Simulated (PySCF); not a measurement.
C5H13AsGe.
SMILES: `C=C[CH2][GeH2][AsH]CC`

Torsions of this conformer, `[CH2:1]=[CH:2][CH2:3][GeH2:4][AsH:5][CH2:6][CH3:7]`: C1–C2–C3–Ge4 -103°, C2–C3–Ge4–As5 61°, C3–Ge4–As5–C6 -166°, Ge4–As5–C6–C7 164°.

The closed-shell ground state was solved at several levels (PySCF, density fitting, gas phase). Isolated species at its PBE0-D3(BJ)/def2-SVP geometry (one conformer only). The calculation is non-relativistic and has no spin–orbit coupling, an omission that weighs most on arsenic and germanium.

```
           level  basis functions  total energy (Eh)  HOMO (eV)  LUMO (eV)  gap (eV)  dipole (D)
wB97X-D/pcSseg-1              232         -4510.8159      -8.62       1.76     10.38        0.88
   PBE0/pcSseg-1              232         -4509.9595      -6.87       0.02      6.89        0.88
```

**Question.** What might B3LYP/def2-SVPD (280 basis functions) give for the same quantities?

**Answer.** Total energy -4510.6460 Eh, HOMO -6.63 eV, LUMO -0.37 eV, gap 6.26 eV, dipole 0.76 D.

**Question.** Over all these levels, which gives the widest orbital gap and which the narrowest?

**Answer.** wB97X-D/pcSseg-1 (range-separated hybrid) has the widest, 10.38 eV, and B3LYP/def2-SVPD (global hybrid, 20 % exact exchange) the narrowest, 6.26 eV. Functional and basis both differ between the two, so the spread mixes both effects.

**Question.** How far do the dipole and the HOMO energy spread over the levels?

**Answer.** The dipole runs from 0.76 to 0.88 D (mean 0.84 D) and the HOMO from -8.62 to -6.63 eV.

Note: wB97X-D ran without an empirical dispersion term, which enters the total energy and its gradient alone.

Wall times with 20 atoms in the input: PBE0/pcSseg-1 NMR shielding, 56 s; wB97X-D/pcSseg-1 NMR shielding, 66 s; TDDFT B3LYP/def2-SVPD, 5.2 min. They ran on one thread of Arm Neoverse V1. Each time covers all that its run computed. The hosts were shared, so the times are rough.
